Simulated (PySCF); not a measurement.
Compound: C4H5ClOSi.
Bonds: O1–C2 (double), C2–Si3, Si3–C4, C4–C5, C5–C6 (double), C6–Cl7, C2–C6. Hydrogens: H8, H9 on Si3; H10, H11 on C4; H12 on C5.

The closed-shell ground state was solved at several levels (PySCF, density fitting, gas phase, non-relativistic). Isolated species at its PBE0-D3(BJ)/def2-SVP geometry, gas phase.

```tsv
level	basis functions	total energy (Eh)	HOMO (eV)	LUMO (eV)	gap (eV)	dipole (D)
PBE0/def2-SVP	131	-979.3790	-6.89	-2.00	4.89	4.15
PBE0/STO-3G	48	-968.5591	-4.05	1.10	5.15	3.70
PBE0/6-31G*	116	-979.7437	-6.80	-1.86	4.94	4.38
BLYP/pcSseg-1	158	-980.1978	-5.43	-2.88	2.55	4.13
PBE0/IGLO-III	313	-979.8948	-7.00	-2.15	4.85	4.36
PBE0/aug-cc-pVDZ	214	-979.8207	-7.02	-2.17	4.85	4.49
PBE/pcSseg-1	158	-979.6650	-5.57	-3.07	2.50	4.14
B3LYP/6-31G*	116	-980.3076	-6.50	-1.99	4.51	4.32
KT2/pcSseg-1	158	-990.0810	-5.76	-3.03	2.73	4.19
PBE0/cc-pVDZ	131	-979.8025	-6.81	-1.93	4.88	4.16
B3LYP/pcSseg-1	158	-980.3085	-6.80	-2.31	4.49	4.41
```

Question: Estimate the row for wB97X-D/pcSseg-1, a basis of 158 functions; the other rows only guide the guess.

Answer: Total energy -980.1786 Eh, HOMO -8.95 eV, LUMO -0.37 eV, gap 8.58 eV, dipole 4.61 D.

Question: Over all these levels, which gives the widest orbital gap and which the narrowest?

Answer: wB97X-D/pcSseg-1 (range-separated hybrid) has the widest, 8.58 eV, and PBE/pcSseg-1 (GGA) the narrowest, 2.50 eV. The two share the basis. From the narrowest to the widest the HOMO moves by -3.38 eV and the LUMO by +2.70 eV.

Question: How much does the basis alone move the frontier levels among the 6 PBE0 rows?

Answer: The HOMO by 2.97 eV and the LUMO by 3.27 eV. By rising basis size (HOMO, LUMO in eV): STO-3G -4.05, 1.10; 6-31G* -6.80, -1.86; def2-SVP -6.89, -2.00; cc-pVDZ -6.81, -1.93; aug-cc-pVDZ -7.02, -2.17; IGLO-III -7.00, -2.15.

Question: How far do the dipole and the HOMO energy spread over the levels?

Answer: The dipole runs from 3.70 to 4.61 D (mean 4.25 D) and the HOMO from -8.95 to -4.05 eV.

wB97X-D is run here without its empirical dispersion term; that term would change no orbital, density or response property at a fixed geometry.

Timing: 12 timed runs behind this (inputs of 12 atoms) took 4.4 to 45 s of wall time each (median 18 s), on one thread of Arm Neoverse V1 or Arm Neoverse V2. Among them: PBE0/STO-3G NMR shielding, 4.4 s; PBE0/def2-SVP NMR shielding, 12 s; PBE0/cc-pVDZ NMR shielding, 13 s; PBE/pcSseg-1 NMR shielding, 24 s; KT2/pcSseg-1 NMR shielding, 25 s; PBE0/IGLO-III NMR shielding, 45 s. This isn't a like-for-like benchmark. The hosts were shared with other jobs.
